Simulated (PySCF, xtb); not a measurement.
One start, two levels: BH3N (intended: SMILES [BH]N), bond N2-H5 stretched by 0.9 A.

```xyz
5

B      0.3532     0.6346    -0.7363
N     -0.0478    -0.2303     0.2513
H     -0.3835     1.4209    -1.1990
H     -0.9824    -0.2553     0.6478
H      1.0601    -1.5701     1.0363
```
Charge 0, spin multiplicity 2.

With GFN2-xTB (xtb) the first stationary point (minimum) lies 56.0 kcal/mol below the start; the intended bonds are there; point group Cs.

Question: What does B3LYP-D3(BJ)/def2-SVP, unrestricted, density fitting in PySCF give from the same start?

Answer: A different structure: the first stationary point (minimum of the loosely bound pieces) lies 41.7 kcal/mol below the start; it ends as a complex of BH2N + H (closest contact H4···H5 2.8 Å); point group Cs.
Bonds (Å): B1–N2 1.241, B1–H3 1.180, N2–H4 0.999; angles (°): N2–B1–H3 179.8, B1–N2–H4 179.6; closest contact between the pieces: H4···H5 2.78. GFN2-xTB: This xTB method has no spin polarisation; the multiplicity only sets the occupations.
B3LYP-D3(BJ): Another start of this set ends 36.6 kcal/mol lower at this level (the intended structure, SMILES [BH]N; Cs).
B3LYP-D3(BJ): <S²> = 0.75.
B3LYP-D3(BJ): Which piece holds the spin is not read from the run.
B3LYP-D3(BJ): Distances between the pieces and their soft modes are only loosely converged. Bonds are judged by distance (1.2 times the sum of covalent radii, 1.32 for bridging hydrogen, 1.5 where pieces are held stiffly; atoms across a flat four-ring of two O, N, S or halogen bridges, and doubly bridged s-block atoms, are not joined).
